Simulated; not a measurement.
Reactions of `CC(Br)BS`.

Gas-phase electronic energies from the program, PBE0-D4/def2-TZVP geometries. CBS: MP2 limit from def2 TZ/QZ plus the TZ coupled-cluster correction, frozen cores. This one scheme is used for every species. DFT in def2-TZVPP. For Br outer-core shells are correlated without core-valence functions, which leaves a few kJ/mol of doubt a bond. Scalar relativity is left out up to krypton. Each species was taken in one conformer, which may not be the lowest. Close contacts that the SMILES don't draw, and that count in the energies: Br···B 2.32 Å in `BCBr`.

| reaction | CCSD/CBS(def2) (kJ/mol) | ωB97M-V (kJ/mol) | CCSD(T)/CBS(def2) (kJ/mol) |
| --- | --- | --- | --- |
| `CC(Br)BS` + H₂O → `OBS` + `CCBr` | -113 | -118 | -108 |
| `CC(Br)BS` + `BCBr` → `BCBS` + `CC(Br)Br` | 5 | 6 | 8 |
| `CC(Br)BS` + HCl → `CC(Cl)Br` + `BS` | 72 | 70 | 73 |
| `CC(Br)BS` + `[CH3][AlH][Br]` → `[CH3][AlH][BH]S` + `CC(Br)Br` | 267 | 268 | 265 |
| `CC(Br)BS` + `[OH][AlH][Cl]` → `SB[O][AlH][Cl]` + `CCBr` | -119 | -118 | -114 |

Largest T1 diagnostic: 0.015, for `BS`.

Wall times of runs on species here: PBE0-D4/def2-TZVP vibrational analysis (13 runs), 0.8 s to 5.5 min each. They ran on 2 to 4 threads of various AMD EPYC, Arm Neoverse and Intel Xeon processors (where recorded). Some shared hosts; development build.
